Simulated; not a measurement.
Values are calculated unless marked as measured or tabulated.
All-electron atom: He+ in 1s1 (the NIST ground configuration). Level of theory: non-relativistic Kohn-Sham, PW91, spin-polarised, spherical densities, point nucleus; open shells are filled with parallel spins first (a radial shooting solver on a logarithmic mesh with Libxc functionals).

Normalised radial functions P(r) = r R(r), r in bohr:

r         1s up
0.046    0.2394
0.04943  0.2555
0.05355  0.2745
0.05755  0.2925
0.06234  0.3138
0.067    0.3341
0.07258  0.3578
0.07799  0.3803
0.08449  0.4065
0.0908   0.4313
0.09836  0.4601
0.1057   0.4871
0.1145   0.5182
0.1231   0.5473
0.1333   0.5806
0.1433   0.6114
0.1552   0.6464
0.1668   0.6784
0.1807   0.7143
0.1942   0.7468
0.2103   0.7828
0.226    0.8147
0.2448   0.8493
0.2631   0.8794
0.285    0.9110
0.3063   0.9375
0.3318   0.9643
0.3566   0.9854
0.3863   1.0051
0.4151   1.0188
0.4497   1.0291
0.4833   1.0334
0.5236   1.0322
0.5626   1.0253
0.6095   1.0109
0.655    0.9916
0.7096   0.9631
0.7625   0.9311
0.826    0.8888
0.8877   0.8450
0.9616   0.7906
1.033    0.7372
1.119    0.6740
1.203    0.6147
1.303    0.5474
1.401    0.4868
1.517    0.4208
1.63     0.3638
1.766    0.3041
1.898    0.2547
2.056    0.2050
2.21     0.1654
2.394    0.1270
2.572    0.0975
2.787    0.0704
2.995    0.0509

1s up: eigenvalue -42.163 eV, 0 radial nodes, <r> = 0.760 bohr, 90 % of the charge inside 1.36 bohr.

Run time: the run behind this took 0.06 s of wall time on one thread (processor not recorded).
